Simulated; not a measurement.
WCp2(SH)2 (C10H12S2W). Total charge 0; triplet. Geometry PBE-D4/def2-SVP; atoms count from 1.

| atom | x (Å) | y (Å) | z (Å) |
| --- | --- | --- | --- |
| W1 | -0.109 | 0.446 | -0.280 |
| C2 | -1.372 | -0.974 | 1.231 |
| C3 | -2.247 | -0.103 | 0.500 |
| C4 | -1.974 | 1.248 | 0.916 |
| C5 | -0.900 | 1.201 | 1.856 |
| C6 | -0.536 | -0.170 | 2.055 |
| H7 | -1.343 | -2.067 | 1.154 |
| H8 | -3.027 | -0.414 | -0.206 |
| H9 | -2.477 | 2.148 | 0.545 |
| H10 | -0.424 | 2.065 | 2.333 |
| H11 | 0.261 | -0.531 | 2.716 |
| C12 | 1.889 | -1.516 | 0.403 |
| C13 | 2.190 | -0.264 | -0.258 |
| C14 | 1.580 | -0.286 | -1.564 |
| C15 | 0.714 | -1.434 | -1.575 |
| C16 | 1.002 | -2.232 | -0.403 |
| H17 | 2.237 | -1.800 | 1.405 |
| H18 | 2.934 | 0.469 | 0.081 |
| H19 | 1.799 | 0.387 | -2.402 |
| H20 | 0.091 | -1.742 | -2.423 |
| H21 | 0.520 | -3.186 | -0.154 |
| S22 | -1.372 | 1.033 | -2.263 |
| H23 | -0.407 | 1.717 | -2.947 |
| S24 | 1.030 | 2.589 | -0.347 |
| H25 | -0.056 | 3.417 | -0.371 |

In the def2 sets W takes a core potential; there is no spin–orbit coupling. At PBE0-D4/def2-SVP a singlet of charge 0 lies 1.02 eV below the triplet, each at its own geometry.

Problem. Estimate the Mulliken populations from the PBE0/def2-SVP orbitals of the program.

Solution. 
| atom | charge (e) | spin (α − β) | d electrons |
| --- | --- | --- | --- |
| W1 | 0.05 | 1.64 | 4.71 |
| C2 | -0.06 | 0.02 | – |
| C3 | -0.10 | -0.02 | – |
| C4 | 0.00 | 0.01 | – |
| C5 | -0.02 | 0.00 | – |
| C6 | -0.07 | 0.01 | – |
| H7 | 0.07 | 0.00 | – |
| H8 | 0.09 | 0.00 | – |
| H9 | 0.09 | 0.00 | – |
| H10 | 0.09 | 0.00 | – |
| H11 | 0.07 | 0.00 | – |
| C12 | 0.02 | 0.04 | – |
| C13 | -0.15 | 0.00 | – |
| C14 | -0.05 | -0.04 | – |
| C15 | -0.13 | 0.02 | – |
| C16 | 0.01 | 0.09 | – |
| H17 | 0.04 | 0.00 | – |
| H18 | 0.09 | 0.00 | – |
| H19 | 0.10 | 0.01 | – |
| H20 | 0.09 | 0.00 | – |
| H21 | 0.04 | -0.01 | – |
| S22 | -0.25 | 0.07 | – |
| H23 | 0.11 | 0.02 | – |
| S24 | -0.24 | 0.09 | – |
| H25 | 0.11 | 0.01 | – |
Mulliken values depend strongly on the basis.

Problem. Where does the spin sit?

Solution. Summed by element: W 1.64, C 0.14, H 0.06, S 0.16, of 2 unpaired in all. Largest on single atoms: W1 1.64, C16 0.09, S24 0.09.

Problem. And the Mayer bond orders between heavy atoms (over 0.3)?

Solution. W1–C3 0.42 (2.34 Å); W1–C4 0.36 (2.36 Å); W1–C5 0.36 (2.40 Å); W1–C13 0.47 (2.41 Å); W1–C14 0.44 (2.24 Å); W1–C15 0.43 (2.43 Å); W1–S22 1.21 (2.42 Å); W1–S24 1.19 (2.43 Å); C2–C3 1.16 (1.43 Å); C2–C6 1.25 (1.42 Å); C3–C4 1.13 (1.44 Å); C4–C5 1.17 (1.43 Å); C5–C6 1.19 (1.43 Å); C12–C13 1.15 (1.45 Å); C12–C16 1.43 (1.40 Å); C13–C14 1.11 (1.44 Å); C14–C15 1.14 (1.44 Å); C15–C16 1.15 (1.45 Å).
